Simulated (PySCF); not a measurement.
# Two-component Hartree-Fock for Cm⁹⁵⁺ (curium, charge +95)

Start: 1s1; 1s1/2 filled at m_j = +1/2. Calculated with PySCF 2.14 in an even-tempered Gaussian basis (14 s from 420 bohr⁻², ratio 2.4; 12 p from 540 bohr⁻², ratio 2.4; 3 d from 1700 bohr⁻², ratio 2.6; 3 f from 2500 bohr⁻², ratio 2.6): generalised Hartree-Fock with the X2C-1e Hamiltonian and a Gaussian nucleus; one run each with spin-orbit coupling (SO) switched off, then screened by Boettger's factors.

```csv
spinor shell,electrons,"ε, spin-free (eV)","ε, screened SO (eV)",weight of nominal j (screened SO),"rms radius, screened SO (bohr)"
1s1/2,1,-146054.2,-146054.2,1.000,0.0141
```

```csv
quantity,spin-free,screened SO
E (hartree),-5367.39367,-5367.39367
M_J,1/2,1/2
⟨J²⟩,0.750,0.750
⟨L²⟩,0.000,0.000
⟨S²⟩,0.750,0.750
```

Breit and QED terms are absent; they matter most for the inner s and p1/2 levels.

Densities and radii are taken from the X2C orbitals without a picture-change correction, which distorts them close to the nucleus.

Without spin-orbit coupling the j labels of p, d and f shells carry no meaning; the spin-free column gives the mean over the occupied spinors of each nl shell.
